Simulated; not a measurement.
Polarisability of the selenium ion Se6+, [Ar] 3d10, at imaginary frequency. Method: scalar-relativistic Kohn-Sham, PBE, spin-polarised, spherical densities, finite nucleus; Fermi nuclear charge, rms radius 4.14 fm; computed with a radial shooting solver on a logarithmic mesh with Libxc functionals. Response by self-consistent Sternheimer equations with the Hartree and adiabatic LDA kernel, the relativistic mass of each level held fixed and spin-orbit coupling left out.

w (hartree)  alpha1(iw) (bohr^3)  alpha2(iw) (bohr^5)
0.00266                   0.3916               0.3749
0.0143                    0.3916               0.3749
0.0360                    0.3916               0.3748
0.0697                    0.3915               0.3747
0.118                     0.3912               0.3743
0.186                     0.3907               0.3733
0.280                     0.3896               0.3714
0.413                     0.3873               0.3674
0.605                     0.3825               0.3596
0.892                     0.3727               0.3443
1.35                      0.3528               0.3165
2.12                      0.3134               0.2706
3.59                      0.2436               0.2044
6.94                      0.1420               0.1199
17.5                     0.04345              0.03668

Static values: alpha1 = 0.3916 bohr^3 (0.05803 angstrom^3; uncoupled 0.4607), alpha2 = 0.3749 bohr^5, alpha3 = 0.5268 bohr^7. C6 = 0.5733, C8 = 2.517, triple-dipole C9 = 0.1569 atomic units. One-pole (London) frequency 4 C6 / (3 alpha1^2) = 4.985 hartree, against 5.141 for minus the highest occupied eigenvalue.

The run behind this took 0.56 s of wall time on one thread (processor not recorded).
